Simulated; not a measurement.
# Molecular dynamics of CH12AlNSi3

The input (input.yaml):

```yaml
crystal:
  periodic: [false, false, false]
  atoms:
    - { symbol: C, position_ang: [-2.649262, -0.457679, -0.508349] }
    - { symbol: Al, position_ang: [-1.182445, -1.44042, 0.197814] }
    - { symbol: "N", position_ang: [0.43032, -0.820656, 0.005417] }
    - { symbol: Si, position_ang: [1.805502, -1.628596, 0.707438] }
    - { symbol: Si, position_ang: [0.762183, 0.653285, -0.882048] }
    - { symbol: Si, position_ang: [0.649587, 2.534379, 0.360787] }
    - { symbol: H, position_ang: [-2.80795, -0.671935, -1.56459] }
    - { symbol: H, position_ang: [-3.580323, -0.701528, -0.000655] }
    - { symbol: H, position_ang: [-2.518205, 0.619847, -0.429031] }
    - { symbol: H, position_ang: [-1.352291, -2.727359, 0.914741] }
    - { symbol: H, position_ang: [2.742802, -2.045956, -0.296829] }
    - { symbol: H, position_ang: [2.515489, -0.765801, 1.609904] }
    - { symbol: H, position_ang: [1.372567, -2.783547, 1.435514] }
    - { symbol: H, position_ang: [-0.16549, 0.76606, -1.971725] }
    - { symbol: H, position_ang: [2.074207, 0.566193, -1.461261] }
    - { symbol: H, position_ang: [0.866837, 3.69453, -0.451015] }
    - { symbol: H, position_ang: [1.632235, 2.544963, 1.402843] }
    - { symbol: H, position_ang: [-0.633363, 2.675522, 0.982644] }
basis:
  gaussian: { orbitals: STO-3G }
hamiltonian:
  xc: { name: BHLYP }
md:
  timestep: 0.5
  n_steps: 226
  ensemble: nvt_langevin
  temperature: 1000.0
  initial_velocities: maxwell_boltzmann
  seed: 397395
  friction: 0.001
```

Command:

```bash
$ dft run input.yaml --threads 1 --pin off --max-ram 2048MiB --backend cpu --events-out ev --progress --plain --runs-dir out
```

It starts from a relaxed structure.

Output, in part (one step line in 8, the closing report, with atoms numbered from 0):

```
md step     0: t =     0.00 fs  T =   944.4 K  F+E_penalty+E_count = -32568.15810100 eV  E_kin = 2.197420 eV  (21 SCF iters)
md step     8: t =     4.00 fs  T =   548.6 K  F+E_penalty+E_count = -32567.21951075 eV  E_kin = 1.276305 eV  (25 SCF iters)
md step    16: t =     8.00 fs  T =   367.9 K  F+E_penalty+E_count = -32566.85259339 eV  E_kin = 0.855956 eV  (22 SCF iters)
md step    24: t =    12.00 fs  T =   518.0 K  F+E_penalty+E_count = -32567.17823917 eV  E_kin = 1.205229 eV  (25 SCF iters)
md step    32: t =    16.00 fs  T =   473.1 K  F+E_penalty+E_count = -32567.07361380 eV  E_kin = 1.100859 eV  (25 SCF iters)
md step    40: t =    20.00 fs  T =   605.8 K  F+E_penalty+E_count = -32567.32794350 eV  E_kin = 1.409443 eV  (25 SCF iters)
md step    48: t =    24.00 fs  T =   708.1 K  F+E_penalty+E_count = -32567.55054651 eV  E_kin = 1.647432 eV  (25 SCF iters)
md step    56: t =    28.00 fs  T =   533.5 K  F+E_penalty+E_count = -32567.15341595 eV  E_kin = 1.241180 eV  (25 SCF iters)
md step    64: t =    32.00 fs  T =   425.4 K  F+E_penalty+E_count = -32566.94617752 eV  E_kin = 0.989664 eV  (25 SCF iters)
md step    72: t =    36.00 fs  T =   626.8 K  F+E_penalty+E_count = -32567.34882526 eV  E_kin = 1.458312 eV  (25 SCF iters)
md step    80: t =    40.00 fs  T =   565.7 K  F+E_penalty+E_count = -32567.12354547 eV  E_kin = 1.316136 eV  (25 SCF iters)
md step    88: t =    44.00 fs  T =   508.2 K  F+E_penalty+E_count = -32567.00250050 eV  E_kin = 1.182369 eV  (22 SCF iters)
md step    96: t =    48.00 fs  T =   510.3 K  F+E_penalty+E_count = -32567.02166265 eV  E_kin = 1.187298 eV  (26 SCF iters)
md step   104: t =    52.00 fs  T =   382.3 K  F+E_penalty+E_count = -32566.69853744 eV  E_kin = 0.889480 eV  (27 SCF iters)
md step   112: t =    56.00 fs  T =   624.3 K  F+E_penalty+E_count = -32567.32561420 eV  E_kin = 1.452614 eV  (26 SCF iters)
md step   120: t =    60.00 fs  T =   781.6 K  F+E_penalty+E_count = -32567.65687410 eV  E_kin = 1.818464 eV  (26 SCF iters)
md step   128: t =    64.00 fs  T =   543.0 K  F+E_penalty+E_count = -32567.09407289 eV  E_kin = 1.263377 eV  (26 SCF iters)
md step   136: t =    68.00 fs  T =   484.6 K  F+E_penalty+E_count = -32566.91481281 eV  E_kin = 1.127610 eV  (26 SCF iters)
md step   144: t =    72.00 fs  T =   566.5 K  F+E_penalty+E_count = -32567.06950915 eV  E_kin = 1.318141 eV  (26 SCF iters)
md step   152: t =    76.00 fs  T =   419.1 K  F+E_penalty+E_count = -32566.74100586 eV  E_kin = 0.975167 eV  (25 SCF iters)
md step   160: t =    80.00 fs  T =   560.1 K  F+E_penalty+E_count = -32567.13817341 eV  E_kin = 1.303137 eV  (25 SCF iters)
md step   168: t =    84.00 fs  T =   739.6 K  F+E_penalty+E_count = -32567.52539471 eV  E_kin = 1.720797 eV  (25 SCF iters)
md step   176: t =    88.00 fs  T =   511.6 K  F+E_penalty+E_count = -32566.97463690 eV  E_kin = 1.190394 eV  (25 SCF iters)
md step   184: t =    92.00 fs  T =   459.3 K  F+E_penalty+E_count = -32566.77952434 eV  E_kin = 1.068679 eV  (25 SCF iters)
md step   192: t =    96.00 fs  T =   531.1 K  F+E_penalty+E_count = -32566.91917825 eV  E_kin = 1.235751 eV  (23 SCF iters)
md step   200: t =   100.00 fs  T =   560.4 K  F+E_penalty+E_count = -32566.99676102 eV  E_kin = 1.303950 eV  (23 SCF iters)
md step   208: t =   104.00 fs  T =   688.2 K  F+E_penalty+E_count = -32567.26926046 eV  E_kin = 1.601229 eV  (25 SCF iters)
md step   216: t =   108.00 fs  T =   598.7 K  F+E_penalty+E_count = -32567.08207171 eV  E_kin = 1.392965 eV  (26 SCF iters)
md step   224: t =   112.00 fs  T =   435.5 K  F+E_penalty+E_count = -32566.66733843 eV  E_kin = 1.013302 eV  (26 SCF iters)
md step   226: t =   113.00 fs  T =   456.6 K  F+E_penalty+E_count = -32566.71409589 eV  E_kin = 1.062472 eV  (22 SCF iters)
Total energy: -32566.71426973 eV, -1196.8046749009 hartree
Atom 0 at    -2.660356     0.377131     0.002732 Å, force     0.243382    -0.125485     0.867183 eV/Å
Atom 1 at    -1.525827    -1.239239     0.112088 Å, force     0.221204     2.581859     0.563766 eV/Å
Atom 2 at     0.187991    -0.836275    -0.306126 Å, force     0.394944    -1.551637     1.601875 eV/Å
Atom 3 at     1.379369    -2.093669     0.274407 Å, force    -3.806292    -0.374211    -4.669493 eV/Å
Atom 4 at     0.829435     0.635990    -0.993269 Å, force    -0.675191     1.438188    -0.735881 eV/Å
Atom 5 at     0.962961     2.518638     0.395010 Å, force    -0.312072    -0.455313    -0.338491 eV/Å
Atom 6 at    -2.354434     1.085730    -0.745405 Å, force     0.594036     0.251059    -0.598531 eV/Å
Atom 7 at    -3.627671     0.058349    -0.344215 Å, force    -0.809410    -0.138824     0.059039 eV/Å
Atom 8 at    -2.850180     1.037781     0.899269 Å, force     0.479181    -1.509286    -0.785398 eV/Å
Atom 9 at    -2.175060    -2.434945     0.796959 Å, force     0.887999     0.334658    -0.676939 eV/Å
Atom 10 at     0.917180    -3.193828    -0.633509 Å, force     1.212850     0.649956     0.930304 eV/Å
Atom 11 at     2.747390    -1.943692     0.217688 Å, force     1.591720     0.687471    -0.245574 eV/Å
Atom 12 at     1.035250    -2.566969     1.482471 Å, force    -0.584562    -0.667074     2.966677 eV/Å
Atom 13 at    -0.110244     1.109518    -2.069566 Å, force     1.145410    -0.711755     0.925427 eV/Å
Atom 14 at     2.146657     0.333807    -1.587452 Å, force    -0.894441     0.241958     0.349854 eV/Å
Atom 15 at     2.309201     3.037851     0.551925 Å, force    -0.457053    -0.044844    -0.314314 eV/Å
Atom 16 at     0.556649     2.206342     1.748818 Å, force    -0.073668     0.091528    -0.384182 eV/Å
Atom 17 at     0.057293     3.561371    -0.133271 Å, force     0.841963    -0.698248     0.484676 eV/Å
Dipole moment:     0.179393    -0.224133    -0.045976 e Å
```

The run went to its last step. The mean temperature of the second half is 44 % below the set value. A run of 0.11 ps of so small a system gives no equilibrium averages. Limits of this set-up: minimal basis.

The same pairs are bonded in the first frame and the last. Pairs count as bonded within 1.25 times the sum of covalent radii (0.12 Å more for H–H).

Last frame:

```xyz
18
Properties=species:S:1:pos:R:3
C -2.660 0.377 0.003
Al -1.526 -1.239 0.112
N 0.188 -0.836 -0.306
Si 1.379 -2.094 0.274
Si 0.829 0.636 -0.993
Si 0.963 2.519 0.395
H -2.354 1.086 -0.745
H -3.628 0.058 -0.344
H -2.850 1.038 0.899
H -2.175 -2.435 0.797
H 0.917 -3.194 -0.633
H 2.747 -1.944 0.218
H 1.035 -2.567 1.482
H -0.110 1.109 -2.070
H 2.147 0.334 -1.587
H 2.309 3.038 0.552
H 0.557 2.206 1.749
H 0.057 3.561 -0.133
```

The run took 19 min on 1 thread of Arm Neoverse V2 (shared host), peak memory 0.16 GiB.
